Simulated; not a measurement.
Nudged elastic band run: BrF5HTa

input.yaml

```yaml
crystal:
  periodic: [false, false, false]
  atoms:
    - { symbol: Ta, position_ang: [-0.0658, 0.100239, 0.064701] }
    - { symbol: F, position_ang: [1.764296, 0.562749, 0.272607] }
    - { symbol: F, position_ang: [-0.228997, 0.261121, 1.948049] }
    - { symbol: F, position_ang: [0.385584, -0.54625, -1.66109] }
    - { symbol: F, position_ang: [-0.910893, 1.682471, -0.43318] }
    - { symbol: F, position_ang: [-1.439984, -1.196638, 0.120035] }
    - { symbol: Br, position_ang: [1.339898, -2.499646, 0.888003] }
    - { symbol: H, position_ang: [2.601497, -1.808846, 0.968375] }
basis:
  gaussian: { orbitals: def2-SVP }
hamiltonian:
  xc: pbe
  dispersion: d4
neb:
  order_check: false
  images: 9
  f_tol: 0.03
  max_iterations: 60
  final_atoms:
    - { symbol: Ta, position_ang: [-0.162045, -0.3840643, 0.15802064] }
    - { symbol: F, position_ang: [2.05260851, 0.27043439, 0.39428728] }
    - { symbol: F, position_ang: [-0.2171069, 0.07315418, 1.99439337] }
    - { symbol: F, position_ang: [0.40524362, -0.73448909, -1.61393071] }
    - { symbol: F, position_ang: [-0.27510331, 1.43900952, -0.26950231] }
    - { symbol: F, position_ang: [-1.8984339, -1.02312353, 0.00174255] }
    - { symbol: Br, position_ang: [1.15436888, -2.48153537, 0.85443311] }
    - { symbol: H, position_ang: [2.38606908, -0.6041858, 0.64805605] }
  initial_path:
    images:
      - { positions_ang: [[-0.0658, 0.100239, 0.064701], [1.764296, 0.562749, 0.272607], [-0.228997, 0.261121, 1.948049], [0.385584, -0.54625, -1.66109], [-0.910893, 1.682471, -0.43318], [-1.439984, -1.196638, 0.120035], [1.339898, -2.499646, 0.888003], [2.601497, -1.808846, 0.968375]] }
      - { positions_ang: [[-0.04844514, 0.07962855, 0.04480937], [1.87085586, 0.44527882, 0.23736264], [-0.20110689, 0.21798622, 1.93673347], [0.3347662, -0.44721473, -1.72106912], [-0.91352213, 1.68141874, -0.37275815], [-1.34413305, -1.29018887, 0.08613713], [1.23956005, -2.4683314, 1.02331958], [2.50762611, -1.66337735, 0.93296509]] }
      - { positions_ang: [[-0.03109029, 0.0590181, 0.02491774], [1.97741573, 0.32780865, 0.20211827], [-0.17321678, 0.17485145, 1.92541793], [0.2839484, -0.34817945, -1.78104824], [-0.91615126, 1.68036649, -0.31233631], [-1.24828211, -1.38373974, 0.05223926], [1.13922209, -2.43701679, 1.15863616], [2.41375521, -1.51790869, 0.89755518]] }
      - { positions_ang: [[-0.01373543, 0.03840765, 0.00502612], [2.08397559, 0.21033847, 0.16687391], [-0.14532667, 0.13171667, 1.9141024], [0.23313061, -0.24914418, -1.84102736], [-0.91878039, 1.67931423, -0.25191446], [-1.15243116, -1.47729061, 0.01834139], [1.03888414, -2.40570219, 1.29395274], [2.31988432, -1.37244004, 0.86214527]] }
      - { positions_ang: [[0.00361943, 0.0177972, -0.01486551], [2.19053545, 0.09286829, 0.13162955], [-0.11743656, 0.08858189, 1.90278686], [0.18231281, -0.1501089, -1.90100649], [-0.92140952, 1.67826198, -0.19149261], [-1.05658022, -1.57084148, -0.01555647], [0.93854619, -2.37438759, 1.42926932], [2.22601342, -1.22697139, 0.82673536]] }
      - { positions_ang: [[0.02097428, -0.00281326, -0.03475714], [2.29709531, -0.02460188, 0.09638518], [-0.08954644, 0.04544712, 1.89147133], [0.13149501, -0.05107363, -1.96098561], [-0.92403865, 1.67720972, -0.13107077], [-0.96072927, -1.66439235, -0.04945434], [0.83820823, -2.34307299, 1.5645859], [2.13214253, -1.08150274, 0.79132545]] }
      - { positions_ang: [[-0.01562957, -0.07906346, 0.00379842], [2.24819795, 0.03440537, 0.1559656], [-0.11505854, 0.05098853, 1.91205574], [0.18624473, -0.18775672, -1.89157463], [-0.79425158, 1.62956968, -0.15875708], [-1.1482702, -1.53613858, -0.03921496], [0.90144036, -2.37076546, 1.42255534], [2.18292784, -0.98603935, 0.76267157]] }
      - { positions_ang: [[-0.05223343, -0.15531367, 0.04235397], [2.19930059, 0.09341263, 0.21554602], [-0.14057063, 0.05652994, 1.93264015], [0.24099446, -0.32443981, -1.82216365], [-0.66446451, 1.58192964, -0.18644338], [-1.33581112, -1.40788482, -0.02897558], [0.96467249, -2.39845794, 1.28052479], [2.23371315, -0.89057596, 0.73401769]] }
      - { positions_ang: [[-0.08883729, -0.23156388, 0.08090953], [2.15040323, 0.15241988, 0.27512644], [-0.16608272, 0.06207135, 1.95322456], [0.29574418, -0.4611229, -1.75275267], [-0.53467744, 1.5342896, -0.21412969], [-1.52335205, -1.27963106, -0.0187362], [1.02790462, -2.42615042, 1.13849423], [2.28449846, -0.79511258, 0.70536381]] }
      - { positions_ang: [[-0.12544114, -0.30781409, 0.11946509], [2.10150587, 0.21142714, 0.33470686], [-0.19159481, 0.06761277, 1.97380897], [0.3504939, -0.59780599, -1.68334169], [-0.40489037, 1.48664956, -0.241816], [-1.71089297, -1.15137729, -0.00849683], [1.09113675, -2.4538429, 0.99646367], [2.33528377, -0.69964919, 0.67670993]] }
      - { positions_ang: [[-0.162045, -0.3840643, 0.15802064], [2.05260851, 0.27043439, 0.39428728], [-0.2171069, 0.07315418, 1.99439337], [0.40524362, -0.73448909, -1.61393071], [-0.27510331, 1.43900952, -0.26950231], [-1.8984339, -1.02312353, 0.00174255], [1.15436888, -2.48153537, 0.85443311], [2.38606908, -0.6041858, 0.64805605]] }
```

Run as:

```bash
$ dft run input.yaml --threads 4 --pin off --max-ram 5120MiB --backend cpu --events-out ev --progress --plain --runs-dir out
```

Output, in part (warnings, iteration lines, the closing report on the highest movable image, with atoms numbered from 0):

```
NEB end point (image 0): max|allowed force component| = 1.920e-2 eV/Å (the criterion of neb.relax_end_points is 1.000e-2)
NEB end point (image 10): max|allowed force component| = 2.698e-2 eV/Å (the criterion of neb.relax_end_points is 1.000e-2)
NEB iter   1: max|band force component| = 3.363e0 eV/Å  barrier→ = 3.1607 eV  barrier← = 2.9654 eV  Δτ_max = 0.2000 Å  (359 SCF iters)
NEB iter   2: max|band force component| = 2.713e0 eV/Å  barrier→ = 2.5505 eV  barrier← = 2.3552 eV  Δτ_max = 0.2000 Å  (328 SCF iters)
NEB iter   3: max|band force component| = 1.798e0 eV/Å  barrier→ = 1.5376 eV  barrier← = 1.3423 eV  Δτ_max = 0.1998 Å  (323 SCF iters)
NEB iter   4: max|band force component| = 1.036e0 eV/Å  barrier→ = 0.8644 eV  barrier← = 0.6691 eV  Δτ_max = 0.1977 Å  (308 SCF iters)
NEB iter   5: max|band force component| = 7.819e-1 eV/Å  barrier→ = 0.6083 eV  barrier← = 0.4130 eV  Δτ_max = 0.2000 Å  (301 SCF iters)
NEB iter   6: max|band force component| = 9.285e-1 eV/Å  barrier→ = 0.5088 eV  barrier← = 0.3136 eV  Δτ_max = 0.1003 Å  (308 SCF iters)
NEB iter   7: max|band force component| = 5.003e-1 eV/Å  barrier→ = 0.4120 eV  barrier← = 0.2167 eV  Δτ_max = 0.2000 Å  (296 SCF iters)
NEB iter   8: max|band force component| = 2.909e-1 eV/Å  barrier→ = 0.4039 eV  barrier← = 0.2086 eV  CI = image 6  Δτ_max = 0.0821 Å  (313 SCF iters)
NEB iter   9: max|band force component| = 3.124e-1 eV/Å  barrier→ = 0.3916 eV  barrier← = 0.1963 eV  CI = image 6  Δτ_max = 0.0413 Å  (275 SCF iters)
NEB iter  10: max|band force component| = 1.855e-1 eV/Å  barrier→ = 0.3879 eV  barrier← = 0.1927 eV  CI = image 6  Δτ_max = 0.0824 Å  (275 SCF iters)
NEB iter  11: max|band force component| = 8.009e-2 eV/Å  barrier→ = 0.3830 eV  barrier← = 0.1877 eV  CI = image 6  Δτ_max = 0.0859 Å  (282 SCF iters)
NEB iter  12: max|band force component| = 1.750e-1 eV/Å  barrier→ = 0.3803 eV  barrier← = 0.1850 eV  CI = image 6  Δτ_max = 0.0428 Å  (282 SCF iters)
NEB iter  13: max|band force component| = 6.755e-2 eV/Å  barrier→ = 0.3786 eV  barrier← = 0.1833 eV  CI = image 6  Δτ_max = 0.0227 Å  (275 SCF iters)
NEB iter  14: max|band force component| = 7.456e-2 eV/Å  barrier→ = 0.3781 eV  barrier← = 0.1828 eV  CI = image 6  Δτ_max = 0.0114 Å  (275 SCF iters)
NEB iter  15: max|band force component| = 9.033e-3 eV/Å  barrier→ = 0.3779 eV  barrier← = 0.1826 eV  CI = image 6  Δτ_max = 0.0000 Å  (566 SCF iters)
Total energy: -85166.90329369 eV, -3129.8259678427 hartree
Atom 0 at    -0.071324    -0.197729     0.125791 Å, force     0.004398     0.002113    -0.001953 eV/Å
Atom 1 at     1.955962     0.239207     0.406965 Å, force    -0.000592    -0.000658     0.000104 eV/Å
Atom 2 at    -0.197123     0.173952     1.975022 Å, force    -0.001958    -0.002188     0.001691 eV/Å
Atom 3 at     0.476313    -0.629850    -1.631241 Å, force    -0.003640    -0.001337    -0.001722 eV/Å
Atom 4 at    -0.608890     1.522402    -0.358439 Å, force     0.001397    -0.001649     0.001263 eV/Å
Atom 5 at    -1.631378    -1.210742     0.060786 Å, force     0.000682     0.002131    -0.001140 eV/Å
Atom 6 at     1.384982    -2.420268     0.890465 Å, force     0.000454    -0.003384     0.002960 eV/Å
Atom 7 at     2.137059    -0.921771     0.698153 Å, force    -0.000741     0.004973    -0.001202 eV/Å
Dipole moment:     0.074228    -0.030902     0.020828 e Å
```

It converged. A vibrational analysis at the climbing image gives one clearly imaginary mode, 381i cm⁻¹: a first-order saddle point. The orbitals stay closed-shell, which can raise the energy where a bond breaks towards radicals; this wasn't checked here.

Final band (atoms are numbered from 1 in the order of the input):

```csv
image,path coordinate (Å),energy (kcal/mol),Br7–H8 (Å),F2–H8 (Å)
0,0.00,0.0,1.44,2.61
1,0.22,0.2,1.44,2.39
2,0.44,0.7,1.44,2.16
3,0.66,1.8,1.45,1.92
4,0.88,3.7,1.48,1.68
5,1.10,6.7,1.54,1.44
6,1.32,8.7,1.69,1.21
7,1.51,7.4,1.86,1.07
8,1.71,5.6,2.02,1.00
9,1.90,4.8,2.16,0.98
10,2.10,4.5,2.25,0.97
```

Time of the run: 3.6 min on 4 threads of Intel(R) Xeon(R) 6975P-C (Granite Rapids) (shared host), peak memory 0.25 GiB.
